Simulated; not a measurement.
`FC(F)[SiH2][SiH3]` + `C[SiH2]O` → `C[SiH2]OC(F)F` + `[SiH3][SiH3]`  (substitution at a C–Si bond)

Gas-phase electronic energies from the program, PBE0-D4/def2-TZVP geometries. CCSD(T)/CBS is the MP2 limit (def2-TZVPP, def2-QZVPP) plus CCSD(T) − MP2 in def2-TZVPP, frozen cores. This one scheme is used for every species. One conformer a species, not always the lowest.

```json
{"species": "`FC(F)[SiH2][SiH3]`", "HF/def2-QZVPP energy (Eh)": "-818.23801"}
{"species": "`C[SiH2]O`", "HF/def2-QZVPP energy (Eh)": "-405.29096"}
{"species": "`C[SiH2]OC(F)F`", "HF/def2-QZVPP energy (Eh)": "-642.15829"}
{"species": "`[SiH3][SiH3]`", "HF/def2-QZVPP energy (Eh)": "-581.38364"}
```

Work out ΔE.

ΔE = (-642.15829) + (-581.38364) − (-818.23801) − (-405.29096) = -0.01296 Eh = -8.1 kcal/mol. CCSD(T)/CBS gives -3.0 kcal/mol.

Largest T1 diagnostic among the species: 0.013.

From PBE to PBE0 (25 % exact exchange), in def2-TZVPP and without D4, ΔE moves by −1.5 kcal/mol. In def2-TZVPP, CCSD(T) changes the Hartree–Fock value by +3.5 kcal/mol (the triples alone add +0.2 kcal/mol) and MP2 changes it by +4.2 kcal/mol.

Wall-clock times of runs on species here (8 to 12 atoms): PBE0-D4/def2-TZVPP single point (4 runs), 1.5 to 3.7 s each; CCSD(T)/def2-TZVPP single point (4 runs), 6.5 s to 7 min each. They ran on 2 to 4 threads of Arm Neoverse V1 (where recorded). Some hosts were shared, so the times are rough. The program was a development build.
